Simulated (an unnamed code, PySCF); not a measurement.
Gas-phase reaction (SMILES): FC1(F)C=CO1 + 5 C (CH4) + O (H2O) → C=C (C2H4) [ethene] + CC (C2H6) + 2 CF (CH3F) [fluoromethane] + 2 CO (CH4O) [methanol]; bond separation energy.

Each molecule is optimised on its own at B3LYP-D3(BJ)/def2-TZVP (unnamed code), one conformer each, not searched for the lowest. Cores are frozen in the correlated levels unless marked. Spin-orbit coupling is left out. No relativistic terms. CBS marks a two-point X^-3 extrapolation of the correlation energy; Hartree-Fock from the larger set. The bracket is a focal-point correction in the basis named. Thermal terms are rigid-rotor harmonic-oscillator values from B3LYP-D3(BJ) frequencies (unnamed code or PySCF) at 298.15 K and 1 atm. 1 Eh = 627.5095 kcal/mol.

```tsv
species	E, RI-MP2/CBS(cc-pVTZ,cc-pVQZ)+[CCSD(T)-MP2]/cc-pVTZ (unnamed code) (Eh)	E, PBE-D3(BJ)/def2-TZVPD (unnamed code + dftd3) (Eh)	H - E (Eh)	G - E (Eh)
FC1(F)C=CO1	-390.03034	-390.13101	0.05252	0.01871
C (CH4)	-40.46125	-40.46420	0.04840	0.02728
C=C (C2H4)	-78.47961	-78.50286	0.05494	0.03009
CC (C2H6)	-79.71807	-79.73427	0.07887	0.05302
CF (CH3F)	-139.63110	-139.65003	0.04297	0.01769
CO (CH4O)	-115.61425	-115.63404	0.05533	0.02827
O (H2O)	-76.37659	-76.38147	0.02495	0.00353
```

Task: Work out ΔE and ΔH, ΔG, ΔS and the equilibrium constant at 298.15 K at the first level, then ΔH at the second.

Result: 
1. ΔE = [(-78.47961) + (-79.71807) + 2×(-139.63110) + 2×(-115.61425)] - [(-390.03034) + 5×(-40.46125) + (-76.37659)] = 0.02480 Eh = 15.6 kcal/mol at RI-MP2/CBS(cc-pVTZ,cc-pVQZ)+[CCSD(T)-MP2]/cc-pVTZ.
2. The terms H - E add up to 0.01094 Eh, so ΔH = (0.02480 + (0.01094))×627.5095 = 22.4 kcal/mol.
3. The terms G - E add up to 0.01639 Eh, so ΔG = 25.8 kcal/mol, and ΔS = (0.01094 - (0.01639))×627509.5/298.15 = -11.5 cal/(mol K).
4. log10 K = -ΔG/(RT ln 10) = -18.9, with RT ln 10 = 1.3642 kcal/mol.
5. At PBE-D3(BJ)/def2-TZVPD the same steps give ΔE = 17.7 and ΔH = 24.6 kcal/mol, a shift of +2.2 from the first level.
6. These values are not checked against measurement here, since the tables used lack a sound gas-phase enthalpy of formation for at least one species.
